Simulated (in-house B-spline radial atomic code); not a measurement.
Br⁶⁺. Computed with a B-spline radial atomic code. Model: all-electron spherical atom, spin shells full or empty, radial basis limit, no spin-orbit coupling: exact exchange with a local potential (Slater, KLI or optimised effective potential, whose far tail is KLI's), no correlation.

Empty minority-spin level lies below the highest occupied level: each spin potential is zero at infinity, spin occupations fixed.

Exchange potential has not reached -1/r at the last radius.

The run also made RPA and GW results, which its time includes.

The Slater potential averages the orbital exchange potentials with the orbital densities as weights, KLI adds orbital constants, and the optimised effective potential minimises the exact-exchange energy among local potentials. So their energies lie above Hartree-Fock in the order OEP, KLI, Slater. All fall off as −1/r, unlike LDA and GGA exchange.

Command:
```bash
python run_gw.py task.json out
```
Settings (nuclear radius in fm, other lengths in bohr, energies in hartree):
```
Z                      35
electrons              29
configuration          [Ar] 3d10 4s1
hamiltonian            x2c
method                 slater
lmax                   9
rms_radius             4.1629
spin_polarised         True
box_radius             9.29
intervals              98
ion_configuration      [Ar] 3d10
```

Time taken, with all properties: 13 s on 1 thread of AMD EPYC 7R43 64-Core Processor (Zen 3), on a shared host.

Given: hamiltonian one-electron scalar X2C; mean-field start Slater potential.

Computed: energy above Hartree-Fock 226.12 millihartree.

```json
{"radius (bohr)": "0.00143", "r times exchange potential up (hartree bohr)": "-0.054722", "r times exchange potential down (hartree bohr)": "-0.054655"}
{"radius (bohr)": "0.00176", "r times exchange potential up (hartree bohr)": "-0.067265", "r times exchange potential down (hartree bohr)": "-0.067183"}
{"radius (bohr)": "0.00216", "r times exchange potential up (hartree bohr)": "-0.082407", "r times exchange potential down (hartree bohr)": "-0.082306"}
{"radius (bohr)": "0.00266", "r times exchange potential up (hartree bohr)": "-0.10122", "r times exchange potential down (hartree bohr)": "-0.1011"}
{"radius (bohr)": "0.00327", "r times exchange potential up (hartree bohr)": "-0.12397", "r times exchange potential down (hartree bohr)": "-0.12382"}
{"radius (bohr)": "0.00402", "r times exchange potential up (hartree bohr)": "-0.15162", "r times exchange potential down (hartree bohr)": "-0.15143"}
{"radius (bohr)": "0.00495", "r times exchange potential up (hartree bohr)": "-0.18533", "r times exchange potential down (hartree bohr)": "-0.18511"}
{"radius (bohr)": "0.00609", "r times exchange potential up (hartree bohr)": "-0.22567", "r times exchange potential down (hartree bohr)": "-0.2254"}
{"radius (bohr)": "0.00749", "r times exchange potential up (hartree bohr)": "-0.27362", "r times exchange potential down (hartree bohr)": "-0.2733"}
{"radius (bohr)": "0.00922", "r times exchange potential up (hartree bohr)": "-0.33025", "r times exchange potential down (hartree bohr)": "-0.32987"}
{"radius (bohr)": "0.0113", "r times exchange potential up (hartree bohr)": "-0.39425", "r times exchange potential down (hartree bohr)": "-0.39382"}
{"radius (bohr)": "0.0139", "r times exchange potential up (hartree bohr)": "-0.46783", "r times exchange potential down (hartree bohr)": "-0.46734"}
{"radius (bohr)": "0.0172", "r times exchange potential up (hartree bohr)": "-0.55092", "r times exchange potential down (hartree bohr)": "-0.55039"}
{"radius (bohr)": "0.0211", "r times exchange potential up (hartree bohr)": "-0.63481", "r times exchange potential down (hartree bohr)": "-0.63425"}
{"radius (bohr)": "0.026", "r times exchange potential up (hartree bohr)": "-0.71979", "r times exchange potential down (hartree bohr)": "-0.71924"}
{"radius (bohr)": "0.0319", "r times exchange potential up (hartree bohr)": "-0.79513", "r times exchange potential down (hartree bohr)": "-0.79462"}
{"radius (bohr)": "0.0393", "r times exchange potential up (hartree bohr)": "-0.85386", "r times exchange potential down (hartree bohr)": "-0.85349"}
{"radius (bohr)": "0.0483", "r times exchange potential up (hartree bohr)": "-0.88356", "r times exchange potential down (hartree bohr)": "-0.8834"}
{"radius (bohr)": "0.0595", "r times exchange potential up (hartree bohr)": "-0.88788", "r times exchange potential down (hartree bohr)": "-0.88789"}
{"radius (bohr)": "0.0731", "r times exchange potential up (hartree bohr)": "?", "r times exchange potential down (hartree bohr)": "?"}
{"radius (bohr)": "0.09", "r times exchange potential up (hartree bohr)": "-0.98692", "r times exchange potential down (hartree bohr)": "-0.98553"}
{"radius (bohr)": "0.111", "r times exchange potential up (hartree bohr)": "-1.126", "r times exchange potential down (hartree bohr)": "-1.1236"}
{"radius (bohr)": "0.136", "r times exchange potential up (hartree bohr)": "-1.2697", "r times exchange potential down (hartree bohr)": "-1.267"}
{"radius (bohr)": "0.167", "r times exchange potential up (hartree bohr)": "-1.3751", "r times exchange potential down (hartree bohr)": "-1.3728"}
{"radius (bohr)": "0.206", "r times exchange potential up (hartree bohr)": "-1.397", "r times exchange potential down (hartree bohr)": "-1.3959"}
{"radius (bohr)": "0.253", "r times exchange potential up (hartree bohr)": "-1.3282", "r times exchange potential down (hartree bohr)": "-1.3276"}
{"radius (bohr)": "0.312", "r times exchange potential up (hartree bohr)": "-1.319", "r times exchange potential down (hartree bohr)": "-1.3125"}
{"radius (bohr)": "0.384", "r times exchange potential up (hartree bohr)": "-1.4853", "r times exchange potential down (hartree bohr)": "-1.473"}
{"radius (bohr)": "0.472", "r times exchange potential up (hartree bohr)": "-1.6908", "r times exchange potential down (hartree bohr)": "-1.6791"}
{"radius (bohr)": "0.58", "r times exchange potential up (hartree bohr)": "-1.8104", "r times exchange potential down (hartree bohr)": "-1.8036"}
{"radius (bohr)": "0.714", "r times exchange potential up (hartree bohr)": "-1.7923", "r times exchange potential down (hartree bohr)": "-1.7966"}
{"radius (bohr)": "0.878", "r times exchange potential up (hartree bohr)": "-1.6292", "r times exchange potential down (hartree bohr)": "-1.6781"}
{"radius (bohr)": "1.08", "r times exchange potential up (hartree bohr)": "-1.3507", "r times exchange potential down (hartree bohr)": "-1.5062"}
{"radius (bohr)": "1.33", "r times exchange potential up (hartree bohr)": "?", "r times exchange potential down (hartree bohr)": "?"}
{"radius (bohr)": "1.63", "r times exchange potential up (hartree bohr)": "-1.0333", "r times exchange potential down (hartree bohr)": "-1.2051"}
{"radius (bohr)": "2.01", "r times exchange potential up (hartree bohr)": "-1.0123", "r times exchange potential down (hartree bohr)": "-1.1133"}
{"radius (bohr)": "2.47", "r times exchange potential up (hartree bohr)": "-1.0054", "r times exchange potential down (hartree bohr)": "-1.0593"}
```

(1) What belongs in the row 0.0731?

(2) What belongs in the row 1.33?

```json
{"occupied": "1s up", "level (hartree)": "-498.38", "Hartree-Fock level (hartree)": "-501.65"}
{"occupied": "1s down", "level (hartree)": "-498.36", "Hartree-Fock level (hartree)": "-501.64"}
{"occupied": "2s up", "level (hartree)": "-69.041", "Hartree-Fock level (hartree)": "-70.452"}
{"occupied": "2s down", "level (hartree)": "-69.027", "Hartree-Fock level (hartree)": "-70.433"}
{"occupied": "2p up", "level (hartree)": "?", "Hartree-Fock level (hartree)": "?"}
{"occupied": "2p down", "level (hartree)": "-61.709", "Hartree-Fock level (hartree)": "-62.346"}
{"occupied": "3s up", "level (hartree)": "-12.975", "Hartree-Fock level (hartree)": "-13.495"}
{"occupied": "3s down", "level (hartree)": "-12.97", "Hartree-Fock level (hartree)": "-13.452"}
{"occupied": "3p up", "level (hartree)": "-10.605", "Hartree-Fock level (hartree)": "-10.831"}
{"occupied": "3p down", "level (hartree)": "-10.602", "Hartree-Fock level (hartree)": "-10.814"}
{"occupied": "3d up", "level (hartree)": "?", "Hartree-Fock level (hartree)": "?"}
{"occupied": "3d down", "level (hartree)": "-6.6225", "Hartree-Fock level (hartree)": "-6.4322"}
{"occupied": "4s up", "level (hartree)": "-3.9642", "Hartree-Fock level (hartree)": "-3.7443"}
```

(3) What belongs in the row 2p up?

(4) What belongs in the row 3d up?

```json
{"empty": "4s down", "level (hartree)": "-4.0691"}
{"empty": "4p down", "level (hartree)": "-3.4238"}
{"empty": "4p up", "level (hartree)": "?"}
{"empty": "4d down", "level (hartree)": "-2.448"}
{"empty": "4d up", "level (hartree)": "-2.3728"}
{"empty": "5s down", "level (hartree)": "?"}
{"empty": "5s up", "level (hartree)": "-1.9749"}
{"empty": "5p down", "level (hartree)": "-1.7625"}
{"empty": "5p up", "level (hartree)": "-1.7381"}
```

(5) What belongs in the row 4p up?

(6) What belongs in the row 5s down?

## Answers

(1) r times exchange potential up (hartree bohr): -0.90581; r times exchange potential down (hartree bohr): -0.90544.

(2) r times exchange potential up (hartree bohr): -1.1184; r times exchange potential down (hartree bohr): -1.3366.

(3) level (hartree): -61.722; Hartree-Fock level (hartree): -62.353.

(4) level (hartree): -6.6185; Hartree-Fock level (hartree): -6.4434.

(5) level (hartree): -3.3258.

(6) level (hartree): -2.0018.

The highest level, 4s up, differs from Hartree-Fock by -6 eV and the deepest, 1s up, by +89.1 eV: the Slater potential lacks the response part and is deeper than the optimised one throughout, so the top level comes too deep.
